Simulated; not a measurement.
```yaml
crystal:
  periodic: [false, false, false]
  atoms:
    - {symbol: C, position_ang: [-0.717862, -2.629665, -1.549591]}
    - {symbol: C, position_ang: [-1.873062, -1.714358, -1.923612]}
    - {symbol: C, position_ang: [-1.777947, -0.316123, -1.322496]}
    - {symbol: C, position_ang: [-0.619575, 0.497662, -1.870416]}
    - {symbol: S, position_ang: [-0.523002, 2.191501, -1.252855]}
    - {symbol: C, position_ang: [-0.243697, 1.935847, 0.512297]}
    - {symbol: C, position_ang: [1.028297, 1.189204, 0.865375]}
    - {symbol: C, position_ang: [1.250032, 1.097627, 2.367710]}
    - {symbol: C, position_ang: [2.511899, 0.333743, 2.729153]}
    - {symbol: H, position_ang: [-0.864170, -3.634849, -1.951180]}
    - {symbol: H, position_ang: [-0.625541, -2.717715, -0.462888]}
    - {symbol: H, position_ang: [0.236739, -2.262585, -1.933448]}
    - {symbol: H, position_ang: [-2.811941, -2.170483, -1.593568]}
    - {symbol: H, position_ang: [-1.942910, -1.635035, -3.014823]}
    - {symbol: H, position_ang: [-1.684312, -0.404962, -0.234231]}
    - {symbol: H, position_ang: [-2.705504, 0.233319, -1.508106]}
    - {symbol: H, position_ang: [-0.723496, 0.617690, -2.953178]}
    - {symbol: H, position_ang: [0.337698, 0.000123, -1.702006]}
    - {symbol: H, position_ang: [-0.211994, 2.950439, 0.920562]}
    - {symbol: H, position_ang: [-1.116217, 1.448851, 0.957102]}
    - {symbol: H, position_ang: [1.880288, 1.686460, 0.389858]}
    - {symbol: H, position_ang: [0.991770, 0.176056, 0.449650]}
    - {symbol: H, position_ang: [1.297354, 2.108863, 2.787842]}
    - {symbol: H, position_ang: [0.382003, 0.616731, 2.833436]}
    - {symbol: H, position_ang: [2.654351, 0.281690, 3.810861]}
    - {symbol: H, position_ang: [3.396945, 0.810935, 2.299492]}
    - {symbol: H, position_ang: [2.473853, -0.690990, 2.349039]}
basis:
  gaussian: {orbitals: STO-3G}
hamiltonian: {xc: {name: TPSS}}
output: {forces: true}
```

```sh
$ dft run in.yaml --threads 5 --pin off --events-out ev --progress --plain --max-ram 66560MiB --backend cpu
```

Output, abridged:

```
Error: YAML parse error: error: line 33 column 19: hamiltonian.xc: no functional is named "TPSS"; the names, which are not case-sensitive, are SVWN5, SPW92, PBE, PBE0, PBEsol, revPBE, revPBE0, RPBE, rPW86-PBE, HSE06, wPBEh, LC-wPBE, HISS, HF, BLYP, B3LYP, B3LYP5, BHLYP, CAM-B3LYP, r2SCAN, r2SCANh, r2SCAN0, r2SCAN50, B97, wB97, wB97X, wB97X-V, B97M-V, wB97M-V, B2PLYP, B2GP-PLYP, PBE0-DH, PBE-QIDH
31 | basis:
32 |   gaussian: {orbitals: STO-3G}
33 | hamiltonian: {xc: {name: TPSS}}
34 | output: {forces: true}
```

Question: Something in this input is off. What?

Answer: The method's name isn't one that the program takes here. The program refused the input.

HSE06 is defined as in plane-wave codes.
